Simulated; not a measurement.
Program: an electronic-structure code.

Input file:

```yaml
accuracy: low
crystal:
  lattice:
    - [6.62, 0.0, 0.0]
    - [4.965, 7.02157, 0.0]
    - [0.0, 0.0, 20.02157]
  atoms:
    - { symbol: Ta, position: [-0.25, 0.3333333, 0.0499461] }
    - { symbol: Ta, position: [0.25, 0.3333333, 0.0499461] }
    - { symbol: Ta, position: [-0.25, 0.6666667, 0.0499461] }
    - { symbol: Ta, position: [0.25, 0.6666667, 0.0499461] }
    - { symbol: Ta, position: [-0.25, 1.0, 0.0499461] }
    - { symbol: Ta, position: [0.25, 1.0, 0.0499461] }
    - { symbol: Ta, position: [0.00947752, 0.00060183, 0.16500422] }
    - { symbol: Ta, position: [0.5264345, -0.0094605, 0.16380786] }
    - { symbol: Ta, position: [0.00319953, 0.32873865, 0.1636645] }
    - { symbol: Ta, position: [0.51878352, 0.32235543, 0.17299519] }
    - { symbol: Ta, position: [-0.00313419, 0.67381201, 0.1681769] }
    - { symbol: Ta, position: [0.48156506, 0.65963757, 0.17049053] }
    - { symbol: Ta, position: [-0.25527862, 0.3304507, 0.29385526] }
    - { symbol: Ta, position: [0.26812962, 0.32579704, 0.28553606] }
    - { symbol: Ta, position: [-0.22738709, 0.64192221, 0.28718701] }
    - { symbol: Ta, position: [0.26930589, 0.63723232, 0.28427243] }
    - { symbol: Ta, position: [-0.24236699, 0.98988363, 0.28613126] }
    - { symbol: Ta, position: [0.27573286, 0.98324065, 0.29214707] }
    - { symbol: Ta, position: [0.00556164, -0.02053575, 0.40914283] }
    - { symbol: Ta, position: [0.5348692, -0.01834075, 0.40833627] }
    - { symbol: Ta, position: [0.02140646, 0.32040434, 0.40560553] }
    - { symbol: Ta, position: [0.53626867, 0.31437054, 0.40146382] }
    - { symbol: Ta, position: [0.01338636, 0.6501126, 0.401865] }
    - { symbol: Ta, position: [0.52958736, 0.6377612, 0.39958801] }
    - { symbol: Br, position: [0.18472384, 1.09450707, 0.50909753] }
basis:
  ecutwfc: 420.0
kpoints:
  mp_grid: { grid: [3, 2, 1] }
hamiltonian:
  xc: pbe
scf:
  occupations: { method: fermi_dirac, width: 0.1 }
  lower_state_search: "off"
  max_iter: 67
md:
  timestep: 3
  n_steps: 25
  ensemble: nvt_langevin
  temperature: 1000.0
  initial_velocities: maxwell_boltzmann
  seed: 138005
  friction: 0.5
  constraints: [{ sites: [0, 1, 2, 3, 4, 5] }]
  dt: 0.5
```

Command:

```bash
$ dft run input.yaml --threads 4 --pin off --max-ram 10240MiB --backend cpu --events-out ev --progress --plain --runs-dir out
```

Problem. What does the program answer?

Solution. The input was rejected before any iteration.

```
Error: YAML parse error: error: line 52 column 3: unknown field `dt`, expected one of timestep, n_steps, ensemble, temperature, temperature_schedule, friction, pressure, stress_2d, fix_cell, beads, quantum_up_to, nose_hoover, initial_velocities, initial_site_velocities, seed, constraints, density_extrapolation, masses
  --> <input>:52:3
   |
50 |   friction: 0.5
51 |   constraints: [{ sites: [0, 1, 2, 3, 4, 5] }]
52 |   dt: 0.5
   |   ^ unknown field `dt`, expected one of timestep, n_steps, ensemble, temperature, temperature_schedule, friction, pressure, stress_2d, fix_cell, beads, quantum_up_to, nose_hoover, initial_velocities, initial_site_velocities, seed, constraints, density_extrapolation, masses
53 | checkpoint: { write: ck, compress: false, write_wavefunctions: fals…
```

The PBE dynamics run behind this (25 atoms in its input) lasted 0.02 s of wall time on 4 threads of Arm Neoverse V1. The host was shared, so the time is rough. The program was a development build.
